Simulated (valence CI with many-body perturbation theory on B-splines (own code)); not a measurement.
# E1 transitions of Md LXIX

Computed by relativistic CI+MBPT: five valence electrons over a frozen Dirac-Fock core [Ar] 3d10, radial functions for each j: 9 s, 9 p, 8 d, 6 f, 3 g, 1 h, with the one-electron correlation potential Σ1, the two-electron term Σ2, the three-electron term Σ3, Breit, model QED; selected CI, second order for the rest (own B-spline code, finite nucleus).

No measured spectrum was set against this ion. As an estimate, large intervals hold to a few tenths of a per cent, small ones and those within an open d or f shell to about a per cent. Among the levels kept, up to 540 cm⁻¹ of a level comes from second order outside the variational space, and about a tenth of that is noise between levels of different J, which matters for small intervals.

Lines 201 to 227 of 227 in falling wavelength, among levels below 1173.4 eV, chosen from the strongest by gf and those to the six lowest levels. Wavelengths and rates use the calculated energies. Electric multipoles are in the length gauge, E1 and E2 with the static RPA response of the core. Weak lines are less certain than strong ones. Lines between different terms over intervals too small for the method are left out, as are lines whose strength nearly cancels. The highest levels of a list are the least certain.

Levels are named by their leading jj configuration (3d3/2^4 stands for four electrons in 3d with j = 3/2), which in mixed levels can hold well under half, so a name can repeat and another be missing. Letters in brackets count levels of one name in rising energy.

```
λ vac (Å)                               Upper                       Lower   A (s⁻¹)  S (a.u.) with core polarisation  S without
    15.60  (4s^2 4p1/2 4p3/2 4d3/2) J=5/2 [b]  (4s^2 4p1/2^2 4p3/2) J=3/2  1.58e+13                         1.78e-01   1.87e-01
    15.54          (4s^2 4p1/2 4d3/2^2) J=1/2  (4s^2 4p1/2^2 4d3/2) J=3/2  1.50e+13                         5.57e-02   5.84e-02
    15.53  (4s^2 4p1/2 4p3/2 4d3/2) J=3/2 [b]  (4s^2 4p1/2^2 4p3/2) J=3/2  2.31e+13                         1.71e-01   1.79e-01
    15.52  (4s^2 4p1/2 4d3/2 4d5/2) J=3/2 [b]  (4s^2 4p1/2^2 4d5/2) J=5/2  1.36e+13                         1.00e-01   1.05e-01
    15.51  (4s 4p1/2^2 4p3/2 4d5/2) J=5/2 [a]  (4s^2 4p1/2^2 4d3/2) J=3/2  3.26e+07                         3.60e-07   3.81e-07
    15.50  (4s^2 4p1/2 4p3/2 4d3/2) J=1/2 [b]  (4s^2 4p1/2^2 4p3/2) J=3/2  1.82e+13                         6.70e-02   7.02e-02
    15.45  (4s^2 4p1/2 4p3/2 4f5/2) J=5/2 [c]  (4s^2 4p1/2^2 4d5/2) J=5/2  8.92e+12                         9.74e-02   1.02e-01
    15.42          (4s^2 4p1/2 4d3/2^2) J=3/2  (4s^2 4p1/2^2 4d3/2) J=3/2  2.36e+13                         1.71e-01   1.79e-01
    15.41  (4s^2 4p1/2 4p3/2 4f5/2) J=3/2 [b]  (4s^2 4p1/2^2 4d5/2) J=5/2  6.18e+12                         4.46e-02   4.68e-02
    15.31  (4s 4p1/2^2 4p3/2 4d5/2) J=3/2 [a]  (4s^2 4p1/2^2 4d3/2) J=3/2  5.00e+12                         3.54e-02   3.71e-02
    15.02      (4s 4p1/2^2 4p3/2 4d5/2) J=1/2  (4s^2 4p1/2^2 4d3/2) J=3/2  4.20e+10                         1.40e-04   1.46e-04
    14.95  (4s 4p1/2^2 4p3/2 4d5/2) J=3/2 [b]  (4s^2 4p1/2^2 4d3/2) J=3/2  7.68e+09                         5.07e-05   5.30e-05
    14.89  (4s 4p1/2^2 4p3/2 4d5/2) J=5/2 [b]  (4s^2 4p1/2^2 4d3/2) J=3/2  4.57e+09                         4.47e-05   4.69e-05
    14.16  (4s^2 4p1/2 4p3/2 4d5/2) J=3/2 [a]  (4s^2 4p1/2^2 4p3/2) J=3/2  1.50e+10                         8.39e-05   8.75e-05
    14.15      (4s^2 4p1/2 4d3/2 4d5/2) J=5/2  (4s^2 4p1/2^2 4d3/2) J=3/2  1.65e+09                         1.39e-05   1.46e-05
    14.11  (4s^2 4p1/2 4p3/2 4d5/2) J=5/2 [a]  (4s^2 4p1/2^2 4p3/2) J=3/2  3.60e+10                         3.00e-04   3.14e-04
    14.07  (4s^2 4p1/2 4d3/2 4d5/2) J=3/2 [a]  (4s^2 4p1/2^2 4d3/2) J=3/2  3.14e+10                         1.73e-04   1.81e-04
    14.04      (4s^2 4p1/2 4d3/2 4d5/2) J=1/2  (4s^2 4p1/2^2 4d3/2) J=3/2  4.08e+07                         1.11e-07   1.18e-07
    13.89  (4s^2 4p1/2 4p3/2 4d5/2) J=5/2 [b]  (4s^2 4p1/2^2 4p3/2) J=3/2  1.29e+10                         1.02e-04   1.08e-04
    13.78  (4s^2 4p1/2 4p3/2 4f5/2) J=5/2 [a]  (4s^2 4p1/2^2 4d3/2) J=3/2  6.96e+08                         5.40e-06   5.69e-06
    13.78  (4s^2 4p1/2 4p3/2 4d5/2) J=3/2 [b]  (4s^2 4p1/2^2 4p3/2) J=3/2  6.12e+10                         3.17e-04   3.31e-04
    13.75      (4s^2 4p1/2 4p3/2 4d5/2) J=1/2  (4s^2 4p1/2^2 4p3/2) J=3/2  6.51e+10                         1.67e-04   1.74e-04
    13.74  (4s^2 4p1/2 4p3/2 4f5/2) J=3/2 [a]  (4s^2 4p1/2^2 4d3/2) J=3/2  3.01e+09                         1.54e-05   1.61e-05
    13.73  (4s^2 4p1/2 4p3/2 4f5/2) J=5/2 [b]  (4s^2 4p1/2^2 4d3/2) J=3/2  6.11e+09                         4.68e-05   4.90e-05
    13.59  (4s^2 4p1/2 4d3/2 4d5/2) J=3/2 [b]  (4s^2 4p1/2^2 4d3/2) J=3/2  5.82e+09                         2.88e-05   3.03e-05
    13.54  (4s^2 4p1/2 4p3/2 4f5/2) J=5/2 [c]  (4s^2 4p1/2^2 4d3/2) J=3/2  2.41e+09                         1.77e-05   1.86e-05
    13.50  (4s^2 4p1/2 4p3/2 4f5/2) J=3/2 [b]  (4s^2 4p1/2^2 4d3/2) J=3/2  3.31e+09                         1.61e-05   1.67e-05
```

Run time: the calculation behind this took 3.8 min (wall time) on one thread of Intel Xeon Platinum 8488C (Sapphire Rapids). The host was shared with other jobs, which can slow a run.
